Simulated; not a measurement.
The gradient vanishes at this geometry of TiCl3(OH) (point group Cs).

```xyz
6

Ti     0.1792    -0.1524     0.3104
Cl     1.7751     0.7566    -1.2063
Cl     1.0027    -0.9404     2.2170
Cl     0.5686    -1.4972    -1.6166
O     -1.3742     0.6818     0.2952
H     -2.1515     1.1516     0.0003
```
Charge 0, spin multiplicity 3.

### Question
Minimum or saddle, according to PBE0/def2-TZVP, unrestricted?

### Answer
Minimum. Modes (cm⁻¹): 64, 91, 108, 131, 186, 232 (the lowest ones). At this level the state lies 62.9 kcal/mol above the end found at multiplicity 1. At this point <S²> = 2.01.
